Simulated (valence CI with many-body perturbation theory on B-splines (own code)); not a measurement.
The numbers below are computed, except where a source is named.
**Sensitivity of CI+MBPT for Fr²²⁺**

Method: relativistic CI+MBPT: five valence electrons over a frozen Dirac-Fock core [Kr] 4d10 4f14, a basis of 6 s, 6 p, 5 d, 3 f, 1 g functions for each j, with the one-electron correlation potential Σ1, the two-electron term Σ2, the three-electron term Σ3, Breit, model QED; selected CI, second order for the rest, scaled by the run's own slope (own B-spline code, finite nucleus).

No measured spectrum was set against this ion. As an estimate, levels hold to about 250 cm⁻¹ or 0.2 % of their energy and the worst to 1 %, as in measured heavy ions of charge 2 to 7; those with d or f electrons hold less well. The list stops below the first excitations out of the core.

The reference run has the lowest level (5s^2 5p1/2^2 5p3/2) J=3/2 and an ionisation energy of 599.701 eV. Its largest variational space holds 9998 state functions.

Levels are named by their leading jj configuration (3d3/2^4 stands for four electrons in 3d with j = 3/2), which in mixed levels can hold well under half, so a name can repeat and another be missing.

Changed runs:
A. scale of Σ2 1 → 0.5; Breit term on → off
B. selection threshold (hartree) 2e-08 → 1e-05
C. correlating orbitals by l 3 3 3 2 1 → 1 1 4 2 0; scale of Σ2 1 → 0.8
D. correlating orbitals by l 3 3 3 2 1 → 0 0 0 0 0 (bad on purpose)

Excitation energies of the reference run in cm⁻¹, and shifts in cm⁻¹:

```
                     Level  Reference       A         B       C       D
(5s^2 5p1/2 5p3/2^2) J=3/2     339461   +2044      +0.8   -1005    -552
(5s^2 5p1/2 5p3/2^2) J=5/2     363235   +2505      -1.5    -527     +60
(5s^2 5p1/2 5p3/2^2) J=1/2     393293   +2964      +1.8    -170    +421
(5s^2 5p1/2^2 5d3/2) J=3/2     704441    +245      +3.8     -53    +350
      (5s^2 5p3/2^3) J=3/2     737473   +4999      +0.1   -1123     -42
(5s 5p1/2^2 5p3/2^2) J=5/2     765491   -1043      +8.2   -1203    -547
    Ionisation energy (eV)    599.701  +0.093  +0.00037  -0.232  -0.156
```

Run times: 5 timed runs behind this took 70 to 89 s of wall time each (median 86 s), on one thread of Arm Neoverse V1. The hosts were shared with other jobs, which can slow a run.
